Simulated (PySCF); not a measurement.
CH6ClFSi2, SMILES Cl[Si@]([SiH3])(C)F. Atoms are numbered in the order given.

```xyz
11

C     -1.7265    -0.9981     0.7632
Si    -0.2444     0.0374     0.3146
F     -0.0129     1.1385     1.4973
Si     1.7628    -1.1200    -0.0286
Cl    -0.6614     1.0969    -1.4290
H     -2.6147    -0.3580     0.8862
H     -1.5491    -1.5379     1.7073
H     -1.9364    -1.7344    -0.0285
H      2.8431    -0.1577    -0.3847
H      2.1496    -1.8735     1.2007
H      1.5692    -2.0874    -1.1482
```
Charge 0, spin multiplicity 1.

Geometry optimised at B3LYP-D3(BJ)/def2-SVP. The structure was generated by enumeration; whether it is a known compound was not checked.

Method: PBE/def2-TZVP in PySCF.

ESP charges are fitted to the potential on shells at 1.4 to 2.0 van der Waals radii. Atomic charges (e):

```json
[
 {"atom": "C1", "Mulliken": "-0.46", "Löwdin": "-0.45", "ESP fit": "-0.68", "meta-Löwdin": "-0.62", "IAO": "-0.76"},
 {"atom": "Si2", "Mulliken": "0.57", "Löwdin": "-0.27", "ESP fit": "0.56", "meta-Löwdin": "0.97", "IAO": "1.08"},
 {"atom": "F3", "Mulliken": "-0.28", "Löwdin": "0.01", "ESP fit": "-0.25", "meta-Löwdin": "-0.48", "IAO": "-0.51"},
 {"atom": "Si4", "Mulliken": "-0.02", "Löwdin": "0.12", "ESP fit": "-0.03", "meta-Löwdin": "0.13", "IAO": "0.21"},
 {"atom": "Cl5", "Mulliken": "-0.23", "Löwdin": "0.23", "ESP fit": "-0.18", "meta-Löwdin": "-0.29", "IAO": "-0.31"},
 {"atom": "H6", "Mulliken": "0.15", "Löwdin": "0.14", "ESP fit": "0.20", "meta-Löwdin": "0.15", "IAO": "0.18"},
 {"atom": "H7", "Mulliken": "0.14", "Löwdin": "0.14", "ESP fit": "0.21", "meta-Löwdin": "0.14", "IAO": "0.17"},
 {"atom": "H8", "Mulliken": "0.14", "Löwdin": "0.14", "ESP fit": "0.18", "meta-Löwdin": "0.15", "IAO": "0.17"},
 {"atom": "H9", "Mulliken": "0.00", "Löwdin": "-0.02", "ESP fit": "0.00", "meta-Löwdin": "-0.05", "IAO": "-0.07"},
 {"atom": "H10", "Mulliken": "-0.01", "Löwdin": "-0.02", "ESP fit": "0.00", "meta-Löwdin": "-0.06", "IAO": "-0.08"},
 {"atom": "H11", "Mulliken": "-0.01", "Löwdin": "-0.02", "ESP fit": "-0.01", "meta-Löwdin": "-0.05", "IAO": "-0.08"}
]
```

Computed Mayer and Wiberg (Löwdin basis) orders of the bonds:
```json
[
 {"bond": "C1–Si2", "Mayer": "0.99", "Wiberg": "1.24"},
 {"bond": "Si2–F3", "Mayer": "1.13", "Wiberg": "1.69"},
 {"bond": "Si2–Si4", "Mayer": "0.93", "Wiberg": "1.09"},
 {"bond": "Si2–Cl5", "Mayer": "1.15", "Wiberg": "1.78"},
 {"bond": "C1–H6", "Mayer": "0.94", "Wiberg": "0.89"},
 {"bond": "C1–H7", "Mayer": "0.93", "Wiberg": "0.89"},
 {"bond": "C1–H8", "Mayer": "0.93", "Wiberg": "0.89"},
 {"bond": "Si4–H9", "Mayer": "0.94", "Wiberg": "0.96"},
 {"bond": "Si4–H10", "Mayer": "0.93", "Wiberg": "0.96"},
 {"bond": "Si4–H11", "Mayer": "0.93", "Wiberg": "0.95"}
]
```
